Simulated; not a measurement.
Fractional charge and spin in the 6s shell of radon: the spin-up occupation runs from 0 to 1 and the spin-down occupation from 0 to 1; the fullest corner is Rn, [Xe] 4f14 5d10 6p6 6s(up 1, down 1). All-electron calculation, scalar-relativistic Kohn-Sham, r2SCAN, spin-polarised, spherical densities, finite nucleus; meta-GGA in the generalised Kohn-Sham scheme; Fermi nuclear charge, rms radius of each element as measured or else 0.836 A^(1/3) + 0.57 fm. Program: a radial shooting solver on a logarithmic mesh with Libxc functionals. Energy (eV) minus the two flat planes that join the four corners (they meet along the diagonal where the two added fractions sum to one electron); zero is where a piecewise linear energy would lie.

\begin{tabular}{lrrrrr}
down \ up & 0 & 0.25 & 0.5 & 0.75 & 1 \\ \hline
0 & 0.000 & -0.932 & -1.239 & -0.926 & 0.000 \\
0.25 & -0.932 & -1.141 & -0.736 & 0.278 & -0.855 \\
0.5 & -1.239 & -0.736 & 0.371 & -0.674 & -1.132 \\
0.75 & -0.926 & 0.278 & -0.674 & -1.044 & -0.844 \\
1 & 0.000 & -0.855 & -1.132 & -0.844 & 0.000 \\
\end{tabular}

Corners above the fullest one (they belong to Rn+ and the next ion): (up 1, down 0) 26.975 eV, (up 0, down 1) 26.975 eV, (up 0, down 0) 64.933 eV. With half an added electron in each spin the energy lies 0.371 eV from the planes, and with half an added electron in spin up alone -1.239 eV. The planes are only a guide here: the flat-plane condition holds for ground states with one frontier orbital, while this shell lies below other occupied shells, so the corners above the fullest one are inner-hole states and not the ground states of those ions.

Cost: 15 timed runs behind this needed 0.23 to 0.26 s of wall time each (median 0.24 s), on one thread (processor not recorded).
